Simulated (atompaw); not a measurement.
Building the PAW (atompaw) potential for radium (Ra) (PBE, scalar-relativistic).

atompaw 4.2.0.5 was run on this input:

```
Ra 88
GGA-PBE scalarrelativistic loggrid 2001 logderivrange -5 5 251
7 7 6 4 0 0
7 1 0
6 2 0
0 0 0
c
c
c
c
c
v
v
c
c
c
c
v
v
c
c
c
v
c
2
3.00 2.80 2.60 1.80
n
n
y
2.15
n
custom rrkj gramschmidtortho besselshape
3 0 vpsmatchnc
2.30
2.30
2.25
3.00
3.00
3.00
PWSCFOUT
UPFDX 0.0125d0 UPFXMIN -7.d0 UPFZMESH 88.d0
END
```

Command:

```bash
atompaw < Ra.input > Ra.log
```

Output (summary file):

```
[... start of the log left out ...]
   Valence                  :     -910.78251822402819

 PAW parameters:
       lmax =            2
         rc =    3.0148020275862750
        irc =         1527
   rc_shape =    2.8133229241838777
    rc_vloc =    2.6072122188646389
    rc_core =    1.8070370236608611
   Vloc: VPS match (norm-conservation) with l= 3;e=   0.0000E+00
   Projector type: RRKJ pseudization + Gram-Schmidt ortho.
   Bessel compensation charge shape zeroed at   2.8133E+00

 Number of basis functions     6
 No.   n  nodes  l      Energy         Cp coeff         Occ
  1    6    5    0   -0.2569944E+01  0.1000000E+01  0.2000000E+01
  2    7    6    0   -0.2411979E+00  0.8334319E-02  0.2000000E+01
  3    6    4    1   -0.1218562E+01  0.1000000E+01  0.6000000E+01
  4    7    5    1   -0.7413575E-01 -0.3436983E-01  0.0000000E+00
  5    6    3    2   -0.9641899E-01  0.1000000E+01  0.0000000E+00
  6  999    4    2    0.2150000E+01  0.1733251E-01  0.0000000E+00

 Eigenvalues of overlap operator (in the basis of projectors):
    1       -4.77134995E-01
    2       -4.28175726E-01
    3        8.73315454E-02
    4        4.83783965E-01
    5        2.50094824E+00
    6        4.21620945E+00

The overlap operator has at least one negative eigenvalue!
It might be not positive definite...
Program is stopping.
This probably means that your projectors are too similar
or that your PAW basis is incomplete.
Advice: try to change your input parameters (f.i. : reference energies).
```

The run stopped because the overlap operator built from these waves and projectors is not positive definite.

The run took about 10 s on one core of a shared server CPU.
